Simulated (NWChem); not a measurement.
System: C6H14N, doublet; SMILES C(C)([N]C(C)C)C

Here is an NWChem input.

```
start job
memory heap 200 mb stack 900 mb global 1100 mb
geometry units angstroms noautosym nocenter noautoz
  C      1.230511    -1.809232     0.444354
  C     -0.158184    -1.200019     0.212976
  C     -1.078195    -2.170036    -0.517116
  N      0.000000     0.000000    -0.563867
  C      0.158184     1.200019     0.212976
  C      1.078195     2.170036    -0.517116
  C     -1.230511     1.809232     0.444354
  H      1.707347    -2.043306    -0.519759
  H      1.886453    -1.116265     0.992869
  H      1.148610    -2.737607     1.030118
  H     -0.590797    -0.975404     1.213276
  H     -2.072644    -1.724982    -0.669598
  H     -1.201212    -3.104502     0.052089
  H     -0.663735    -2.412358    -1.507673
  H      0.590797     0.975404     1.213276
  H      1.201212     3.104502     0.052089
  H      0.663735     2.412358    -1.507673
  H      2.072644     1.724982    -0.669598
  H     -1.886453     1.116265     0.992869
  H     -1.707347     2.043306    -0.519759
  H     -1.148610     2.737607     1.030118
end
basis spherical
  * library 6-31g*
end
dft
  odft
  mult 2
  xc m06-2x
  iterations 150
end
cosmo
  dielec 78.4
end
task dft energy
```

Output (shortened):

```
             Northwest Computational Chemistry Package (NWChem) 7.3.0
             --------------------------------------------------------

                             Geometry "geometry" -> ""
                             -------------------------

 Output coordinates in angstroms (scale by  1.889725989 to convert to a.u.)

  No.       Tag          Charge          X              Y              Z
 ---- ---------------- ---------- -------------- -------------- --------------
    1 C                    6.0000     1.23051100    -1.80923200     0.44435400
    2 C                    6.0000    -0.15818400    -1.20001900     0.21297600
    3 C                    6.0000    -1.07819500    -2.17003600    -0.51711600
    4 N                    7.0000     0.00000000     0.00000000    -0.56386700
    5 C                    6.0000     0.15818400     1.20001900     0.21297600
    6 C                    6.0000     1.07819500     2.17003600    -0.51711600
    7 C                    6.0000    -1.23051100     1.80923200     0.44435400
    8 H                    1.0000     1.70734700    -2.04330600    -0.51975900
    9 H                    1.0000     1.88645300    -1.11626500     0.99286900
   10 H                    1.0000     1.14861000    -2.73760700     1.03011800
   11 H                    1.0000    -0.59079700    -0.97540400     1.21327600
   12 H                    1.0000    -2.07264400    -1.72498200    -0.66959800
   13 H                    1.0000    -1.20121200    -3.10450200     0.05208900
   14 H                    1.0000    -0.66373500    -2.41235800    -1.50767300
   15 H                    1.0000     0.59079700     0.97540400     1.21327600
   16 H                    1.0000     1.20121200     3.10450200     0.05208900
   17 H                    1.0000     0.66373500     2.41235800    -1.50767300
   18 H                    1.0000     2.07264400     1.72498200    -0.66959800
   19 H                    1.0000    -1.88645300     1.11626500     0.99286900
   20 H                    1.0000    -1.70734700     2.04330600    -0.51975900
   21 H                    1.0000    -1.14861000     2.73760700     1.03011800

 Effective nuclear repulsion energy (a.u.)     323.1124927115

                                 NWChem DFT Module
                                 -----------------

[...]

                                   COSMO solvation results
                                   -----------------------

                 gas phase energy =      -291.607245457146
                 sol phase energy =      -291.612741753692
 (electrostatic) solvation energy =         0.005496296546 (    3.45 kcal/mol)

                    DFT Final Alpha Molecular Orbital Analysis
                    ------------------------------------------

 Vector   27  Occ=1.000000D+00  E=-3.821976D-01
              MO Center=  2.4D-09, -3.0D-09,  4.1D-03, r^2= 5.1D+00
   Bfn.  Coefficient  Atom+Function         Bfn.  Coefficient  Atom+Function
  ----- ------------  ---------------      ----- ------------  ---------------
    18      0.248551   2 C  py               60      0.248551   5 C  py
    32     -0.206688   3 C  py               74     -0.206688   6 C  py
    46     -0.178440   4 N  py               19      0.130392   2 C  pz
    61     -0.130392   5 C  pz               33     -0.120638   3 C  pz
    36     -0.120731   3 C  py               75      0.120638   6 C  pz

 Vector   28  Occ=1.000000D+00  E=-3.321083D-01
              MO Center= -2.2D-09, -5.5D-09, -2.8D-01, r^2= 2.4D+00
   Bfn.  Coefficient  Atom+Function         Bfn.  Coefficient  Atom+Function
  ----- ------------  ---------------      ----- ------------  ---------------
    47      0.465176   4 N  pz               51      0.365686   4 N  pz
    48     -0.272747   4 N  s                19     -0.200896   2 C  pz
    61     -0.200896   5 C  pz              106     -0.185161  11 H  s
   114     -0.185161  15 H  s               105     -0.134062  11 H  s
   113     -0.134062  15 H  s                44     -0.105351   4 N  s

 Vector   29  Occ=1.000000D+00  E=-2.948716D-01
              MO Center=  9.5D-09,  8.4D-09, -1.9D-01, r^2= 2.7D+00
   Bfn.  Coefficient  Atom+Function         Bfn.  Coefficient  Atom+Function
  ----- ------------  ---------------      ----- ------------  ---------------
    45      0.535639   4 N  px               49      0.439077   4 N  px
     3      0.159005   1 C  px               87      0.159005   7 C  px
     6     -0.154481   1 C  s                90      0.154481   7 C  s
    17     -0.147899   2 C  px               59     -0.147899   5 C  px
     7      0.119388   1 C  px               91      0.119388   7 C  px

 Vector   30  Occ=0.000000D+00  E= 1.232311D-01
              MO Center= -2.2D-08, -8.9D-08,  6.7D-01, r^2= 7.5D+00
   Bfn.  Coefficient  Atom+Function         Bfn.  Coefficient  Atom+Function
  ----- ------------  ---------------      ----- ------------  ---------------
    20      0.774851   2 C  s                62      0.774851   5 C  s
   106     -0.670864  11 H  s               114     -0.670864  15 H  s
     6      0.650866   1 C  s                90      0.650866   7 C  s
   102     -0.616236   9 H  s               122     -0.616236  19 H  s
    34      0.538980   3 C  s                76      0.538980   6 C  s

 Vector   31  Occ=0.000000D+00  E= 1.556660D-01
              MO Center=  1.2D-07,  7.1D-07, -1.9D-01, r^2= 1.1D+01
   Bfn.  Coefficient  Atom+Function         Bfn.  Coefficient  Atom+Function
  ----- ------------  ---------------      ----- ------------  ---------------
    34      0.973367   3 C  s                76     -0.973367   6 C  s
     6      0.964005   1 C  s                90     -0.964005   7 C  s
   100     -0.647089   8 H  s               124      0.647089  20 H  s
   110     -0.636471  13 H  s               116      0.636471  16 H  s
   112     -0.621303  14 H  s               118      0.621304  17 H  s

[...]
```

Level: M06-2X/6-31G* (spherical d), spin-unrestricted, COSMO on the gas-phase geometry. In the optimisation the excess spin sits in b (C2, its own frame). The geometry was optimised at PBE0/def2-SVP, spin-unrestricted. Not confirmed as a minimum by frequencies. No stability test was run on the SCF state. COSMO prints the solvation energy as gas minus solution, so a positive value is a stabilisation.
